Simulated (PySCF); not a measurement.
The aim was a calculation of H4HfO4, charge -1, doublet, geometry from GFN2-xTB (such geometries of metal compounds can be far from the true shape) (the multiplicity is a formal guess) (core potentials on Hf) (in this run its highest filled SCF level lies above zero, so its values depend strongly on the basis, on diffuse functions most of all) with R2SCAN/def2-SV(P) (PySCF).

PySCF was given this input:
```python
from pyscf import gto, scf, dft

mol = gto.Mole()
mol.atom = '''
    Hf   -0.00000000    0.00000000   -0.00000000
    O     1.86824430    0.33811420   -0.28908161
    H     1.71818795    0.98809181   -0.98506148
    O     0.22989531   -0.32287162    1.87912965
    H     1.19165090   -0.26527537    1.84619568
    O    -0.54748506    1.11112594   -1.46761215
    H    -1.31431976    0.56973815   -1.68724728
    O    -1.55065456   -1.12636852   -0.12243589
    H    -1.59551909   -1.29255459    0.82611309
'''
mol.basis = 'def2-sv(p)'
mol.ecp = {'Hf': 'def2-sv(p)'}
mol.charge = -1
mol.spin = 1
mol.verbose = 4
mol.build()

mf = dft.UKS(mol)
mf.xc = 'r2scan'
mf.grids.level = 0
mf.kernel()
```

It wrote (shortened):

```
PySCF version 2.14.0

[INPUT] verbose = 4
[INPUT] num. atoms = 9
[INPUT] num. electrons = 49
[INPUT] charge = -1
[INPUT] spin (= nelec alpha-beta = 2S) = 1
[INPUT] symmetry False subgroup None
[INPUT] Mole.unit = angstrom
[INPUT] Symbol           X                Y                Z      unit          X                Y                Z       unit  Magmom
[INPUT]  1 Hf     0.000000000000   0.000000000000   0.000000000000 AA    0.000000000000   0.000000000000   0.000000000000 Bohr   0.0
[INPUT]  2 O      1.868244300000   0.338114200000  -0.289081610000 AA    3.530470060780   0.638943236826  -0.546285070548 Bohr   0.0
[INPUT]  3 H      1.718187950000   0.988091810000  -0.985061480000 AA    3.246904656028   1.867222906826  -1.861496413059 Bohr   0.0
[INPUT]  4 O      0.229895310000  -0.322871620000   1.879129650000 AA    0.434439173222  -0.610138935195   3.551040391050 Bohr   0.0
[INPUT]  5 H      1.191650900000  -0.265275370000   1.846195680000 AA    2.251893837091  -0.501297796893   3.488804207555 Bohr   0.0
[INPUT]  6 O     -0.547485060000   1.111125940000  -1.467612150000 AA   -1.034596820691   2.099723716500  -2.773385020584 Bohr   0.0
[INPUT]  7 H     -1.314319760000   0.569738150000  -1.687247280000 AA   -2.483704386504   1.076649066216  -3.188435263617 Bohr   0.0
[INPUT]  8 O     -1.550654560000  -1.126368520000  -0.122435890000 AA   -2.930312432208  -2.128528018132  -0.231370299917 Bohr   0.0
[INPUT]  9 H     -1.595519090000  -1.292554590000   0.826113090000 AA   -3.015094106615  -2.442574176149   1.561127488018 Bohr   0.0

nuclear repulsion = 218.801570828781
number of shells = 43
number of NR pGTOs = 162
number of NR cGTOs = 89
basis = def2-sv(p)
ecp = {'Hf': 'def2-sv(p)'}

******** <class 'pyscf.dft.uks.UKS'> ********
method = UKS
initial guess = minao
damping factor = 0
level_shift factor = 0
DIIS = <class 'pyscf.scf.diis.CDIIS'>
diis_start_cycle = 1
diis_space = 8
diis_damp = 0
SCF conv_tol = 1e-09
SCF conv_tol_grad = None
SCF max_cycles = 50
direct_scf = True
direct_scf_tol = 1e-13
number electrons alpha = 25  beta = 24
XC library pyscf.dft.libxc version 7.1.2
    S. Lehtola, C. Steigemann, M. J. T. Oliveira, and M. A. L. Marques,  SoftwareX 7, 1–5 (2018)
XC functionals = r2scan
    J. W. Furness, A. D. Kaplan, J. Ning, J. P. Perdew, and J. Sun,  J. Phys. Chem. Lett. 11, 8208–8215 (2020)
    J. W. Furness, A. D. Kaplan, J. Ning, J. P. Perdew, and J. Sun,  J. Phys. Chem. Lett. 11, 9248–9248 (2020)
    J. W. Furness, A. D. Kaplan, J. Ning, J. P. Perdew, and J. Sun,  J. Phys. Chem. Lett. 11, 8208–8215 (2020)
    J. W. Furness, A. D. Kaplan, J. Ning, J. P. Perdew, and J. Sun,  J. Phys. Chem. Lett. 11, 9248–9248 (2020)
radial grids:
    Treutler-Ahlrichs [JCP 102, 346 (1995); DOI:10.1063/1.469408] (M4) radial grids

becke partition: Becke, JCP 88, 2547 (1988); DOI:10.1063/1.454033
pruning grids: <function nwchem_prune>
grids dens level: 0
symmetrized grids: False
atomic radii adjust function: <function treutler_atomic_radii_adjust>
small_rho_cutoff = 0
Set gradient conv threshold to 3.16228e-05
tot grids = 10048
init E= -338.572665439851

cycle= 1 E= -350.448307961691  delta_E= -11.9  |g|= 1.14  |ddm|= 5.53
cycle= 2 E= -349.211649815207  delta_E= 1.24  |g|= 2.03  |ddm|= 4.96
cycle= 3 E= -350.993049188925  delta_E= -1.78  |g|= 0.286  |ddm|= 3.91
cycle= 4 E= -351.021112941391  delta_E= -0.0281  |g|= 0.145  |ddm|= 0.673
cycle= 5 E= -351.0335608004  delta_E= -0.0124  |g|= 0.00967  |ddm|= 0.354
cycle= 6 E= -351.033611481762  delta_E= -5.07e-05  |g|= 0.00227  |ddm|= 0.0195
cycle= 7 E= -351.033613223525  delta_E= -1.74e-06  |g|= 0.00127  |ddm|= 0.00411
cycle= 8 E= -351.033613826148  delta_E= -6.03e-07  |g|= 0.000426  |ddm|= 0.00144
cycle= 9 E= -351.033613914394  delta_E= -8.82e-08  |g|= 4.29e-05  |ddm|= 0.000855
cycle= 10 E= -351.033613914454  delta_E= -5.99e-11  |g|= 5e-05  |ddm|= 9.37e-05
cycle= 11 E= -351.033613915498  delta_E= -1.04e-09  |g|= 1.13e-05  |ddm|= 5.61e-05
cycle= 12 E= -351.033613915547  delta_E= -4.98e-11  |g|= 2.62e-06  |ddm|= 1.56e-05
Extra cycle  E= -351.033613915552  delta_E= -4.77e-12  |g|= 2.57e-06  |ddm|= 9.15e-06
converged SCF energy = -351.033613915552  <S^2> = 0.75273279  2S+1 = 2.0027309
```

**Question.** What went wrong, and how is it mended?

**Answer.** grids.level = 0 is too coarse. The run ends without an error, but with the wrong result: -351.03361 Eh against -351.08012 Eh for the correct input (29.18 kcal/mol). Signs: electrons on the grid 48.980 in place of 49.000. Mend: leave the default.
```diff
 mf.xc = 'r2scan'
-mf.grids.level = 0
 mf.kernel()
```
